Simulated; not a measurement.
Species: the radon ion Rn45+. Configuration: [Kr] 4d4 5p1 (not the ground configuration). Method: Dirac Kohn-Sham, PBE, spin-unpolarised, spherical densities, finite nucleus; open shells are shared between the two j in proportion to 2j + 1; Fermi nuclear charge, rms radius 5.6915 fm; computed with a radial shooting solver on a logarithmic mesh with Libxc functionals.

Unscreened Slater integrals over Kohn-Sham orbitals (eV). Large and small components are both included. Empty in this configuration: 4f5/2.

F0(5p3/2,5p3/2): 40.342
F2(5p3/2,5p3/2): 21.217
F0(5p3/2,5p1/2): 41.433
G2(5p3/2,5p1/2): 20.968
F0(5p3/2,4d5/2): 48.428
F2(5p3/2,4d5/2): 17.595
G1(5p3/2,4d5/2): 4.8749
G3(5p3/2,4d5/2): 5.0369
F0(5p3/2,4d3/2): 48.654
F2(5p3/2,4d3/2): 17.381
G1(5p3/2,4d3/2): 4.8519
G3(5p3/2,4d3/2): 4.9624
F0(5p3/2,4f5/2): 49.281
F2(5p3/2,4f5/2): 16.653
G2(5p3/2,4f5/2): 4.4315
G4(5p3/2,4f5/2): 4.4040
F0(5p1/2,5p1/2): 42.685
F0(5p1/2,4d5/2): 50.573
G3(5p1/2,4d5/2): 5.7039
F0(5p1/2,4d3/2): 50.823
G1(5p1/2,4d3/2): 5.4090
F0(5p1/2,4f5/2): 51.518
G2(5p1/2,4f5/2): 5.1475
F0(4d5/2,4d5/2): 71.177
F2(4d5/2,4d5/2): 36.160
F4(4d5/2,4d5/2): 24.652
F0(4d5/2,4d3/2): 71.895
F2(4d5/2,4d3/2): 36.440
G2(4d5/2,4d3/2): 36.175
G4(4d5/2,4d3/2): 24.673
F0(4d5/2,4f5/2): 73.847
F2(4d5/2,4f5/2): 36.535
F4(4d5/2,4f5/2): 23.640
G1(4d5/2,4f5/2): 35.448
G3(4d5/2,4f5/2): 25.022
G5(4d5/2,4f5/2): 18.563
F0(4d3/2,4d3/2): 72.648
F2(4d3/2,4d3/2): 36.780
F0(4d3/2,4f5/2): 74.694
F2(4d3/2,4f5/2): 37.159
G1(4d3/2,4f5/2): 37.111
G3(4d3/2,4f5/2): 25.997
F0(4f5/2,4f5/2): 78.685
F2(4f5/2,4f5/2): 42.517
F4(4f5/2,4f5/2): 27.979

Cost: the run behind this took 0.11 s of wall time on one thread (processor not recorded).
